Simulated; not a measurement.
Species: Ti I. Configuration: [Ar] 3d2 4s2. Calculated with a radial shooting solver on a logarithmic mesh with Libxc functionals: scalar-relativistic Kohn-Sham, PBE, spin-polarised, spherical densities, point nucleus; open shells are filled with parallel spins first.

Unscreened Slater integrals over Kohn-Sham orbitals (eV). They are taken over the spin-up orbitals.

integral     value
F0(4s,4s)   7.1084
F0(4s,3d)   8.8170
G2(4s,3d)   1.4920
F0(4s,3p)   9.2046
G1(4s,3p)  0.53611
F0(4s,3s)   9.2575
G0(4s,3s)  0.37062
F0(3d,3d)   16.235
F2(3d,3d)   7.2322
F4(3d,3d)   4.4495
F0(3d,3p)   18.866
F2(3d,3p)   8.6131
G1(3d,3p)   10.704
G3(3d,3p)   6.3893
F0(3d,3s)   19.408
G2(3d,3s)   7.9934
F0(3p,3p)   22.661
F2(3p,3p)   11.355
F0(3p,3s)   23.457
G1(3p,3s)   15.572
F0(3s,3s)   24.345

Derived for the open shells (J is the average intra-shell exchange parameter used in DFT+U). 3d: Racah B = F2/49 - 5 F4/441 = 0.09715 eV, C = 35 F4/441 = 0.3531 eV, C/B = 3.64, F4/F2 = 0.615, J = (F2 + F4)/14 = 0.8344 eV.

Time and hardware: the run behind this took 0.2 s of wall time on one thread of Arm Neoverse N1. The host was shared with other jobs, which can slow a run.
